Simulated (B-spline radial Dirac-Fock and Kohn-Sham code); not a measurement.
# The Mn-like isoelectronic sequence (25 electrons), Z = 94 to 110

Calculated with a radial finite-basis atomic code, using Dirac-Fock ΔSCF + Breit + QED. Binding energies in eV, tabulated ground configurations ([Ar] 3d7 throughout). Correlation energy is missing from these numbers.

| ion | 2s | 2p1/2 | 2p3/2 | 3p1/2 | outermost level | NIST ionisation energy |
| --- | --- | --- | --- | --- | --- | --- |
| Pu⁶⁹⁺ | 28070.2 | 27260.5 | 23010.2 | 10122.9 | 8445.7 (3d) | 8360 ± 50 |
| Am⁷⁰⁺ | 28892.9 | 28068.4 | 23585.7 | 10429.8 | 8678.2 (3d) | 8590 ± 60 |
| Cm⁷¹⁺ | 29735.9 | 28895.3 | 24168.6 | 10743.4 | 8913.8 (3d) | 8820 ± 60 |
| Bk⁷²⁺ | 30597.4 | 29741.8 | 24759.1 | 11063.7 | 9152.8 (3d) | 9050 ± 70 |
| Cf⁷³⁺ | 31478.8 | 30608.3 | 25357.1 | 11391.1 | 9395.0 (3d) | 9290 ± 90 |
| Es⁷⁴⁺ | 32381.2 | 31495.8 | 25962.7 | 11725.5 | 9640.4 (3d) | 9530 ± 90 |
| Fm⁷⁵⁺ | 33304.6 | 32404.7 | 26575.8 | 12067.4 | 9889.1 (3d) | 9770 ± 100 |
| Md⁷⁶⁺ | 34250.6 | 33336.0 | 27196.5 | 12416.8 | 10141.1 (3d) | 10020 ± 110 |
| No⁷⁷⁺ | 35219.4 | 34290.4 | 27824.8 | 12774.0 | 10396.4 (3d) | 10270 ± 120 |
| Lr⁷⁸⁺ | 36210.8 | 35268.6 | 28460.7 | 13139.2 | 10655.0 (3d) | 10520 ± 120 |
| Rf⁷⁹⁺ | 37227.6 | 36271.7 | 29104.3 | 13512.8 | 10916.8 (3d) | 10780 ± 140 |
| Db⁸⁰⁺ | 38269.6 | 37300.7 | 29755.4 | 13894.8 | 11182.0 (3d) | 11040 ± 150 |
| Sg⁸¹⁺ | 39337.8 | 38356.5 | 30414.3 | 14285.8 | 11450.5 (3d) | 11300 ± 160 |
| Bh⁸²⁺ | ? | ? | ? | ? | ? | ? |
| Hs⁸³⁺ | 41557.1 | 40553.3 | 31754.9 | 15095.4 | 11997.4 (3d) | 11830 ± 190 |
| Mt⁸⁴⁺ | 42707.7 | 41696.3 | 32436.9 | 15514.7 | 12275.9 (3d) | 12100 ± 200 |
| Ds⁸⁵⁺ | 43889.0 | 42871.2 | 33126.5 | 15944.2 | 12557.7 (3d) | 12380 ± 220 |

Task: Fill in the row of Bh⁸²⁺.

Result: 2s 40433.1, 2p1/2 39440.2, 2p3/2 31080.8, 3p1/2 14685.8, outermost 11722.3 (3d), NIST 11560 ± 170 eV.

NIST's values are for the lowest levels; a dash marks a value that is missing or belongs to another shell. Their kind here: theoretical. Where a p, d or f shell is open in either ion the computed value averages over both j values and all terms, while the table refers to the lowest levels; that difference holds spin-orbit splitting (largest in heavy or highly charged ions), term energies where several electrons share open shells, and correlation, and it can reach 10 % or more.
